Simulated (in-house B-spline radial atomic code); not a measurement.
Inner levels of curium as electrons are removed. A shift is the extra binding of the orbital against the neutral atom ([Rn] 5f5/2(6) 5f7/2(1) 6d3/2(1) 7s2). The density at the nucleus is averaged over the nuclear charge. Computed with an all-electron radial atomic-structure program (B-spline basis): Dirac-Hartree-Fock, jj configuration that fills j = l - 1/2 first, finite nuclei.

A number in brackets counts the electrons of a j subshell.

| ion | configuration | shift of 1s1/2 (eV) | radius of 1s1/2 (bohr) | Σ<r²> (bohr²) | change of density at nucleus (bohr⁻³) |
| --- | --- | --- | --- | --- | --- |
| Cm81+ | [Ne] 3s2 3p1/2(2) 3p3/2(1) | 7821.73 | 0.012801 | 0.11918 | -34709.6 |
| Cm82+ | [Ne] 3s2 3p1/2(2) | 8089.49 | 0.0128 | 0.097193 | -30106.9 |
| Cm83+ | [Ne] 3s2 3p1/2(1) | 8410.9 | 0.012797 | 0.079861 | -44823.3 |
| Cm84+ | [Ne] 3s2 | 8735.11 | 0.012795 | 0.062807 | -59889.4 |
| Cm85+ | [Ne] 3s1 | 9022.42 | 0.012794 | 0.043679 | -205635 |
| Cm86+ | [He] 2s2 2p6 | 9311.67 | 0.012793 | 0.024789 | -353580 |
| Cm87+ | [He] 2s2 2p1/2(2) 2p3/2(3) | 9925.3 | 0.012788 | 0.021289 | -342734 |
| Cm88+ | [He] 2s2 2p1/2(2) 2p3/2(2) | 10543.8 | 0.012783 | 0.017857 | -331769 |
| Cm89+ | [He] 2s2 2p1/2(2) 2p3/2(1) | 11167.2 | 0.012777 | 0.014491 | -320686 |
| Cm90+ | [He] 2s2 2p1/2(2) | 11795.5 | 0.012772 | 0.011191 | -309483 |
| Cm91+ | [He] 2s2 2p1/2(1) | 12619.6 | 0.01276 | 0.0089491 | -361478 |
| Cm92+ | [He] 2s2 | 13452.1 | 0.012748 | 0.0067626 | -415344 |
| Cm93+ | [He] 2s1 | 14117.8 | 0.012747 | 0.0035875 | -972977 |
| Cm94+ | 1s2 | 14787.8 | 0.012741 | 0.00045822 | -1.53948e+06 |
| Cm95+ | 1s1 | 16848 | 0.012674 | 0.00022665 | -4.50463e+06 |

Cost: 16 timed runs behind this took 0.09 to 1.8 s of wall time each (median 0.18 s), on one thread (processor not recorded).
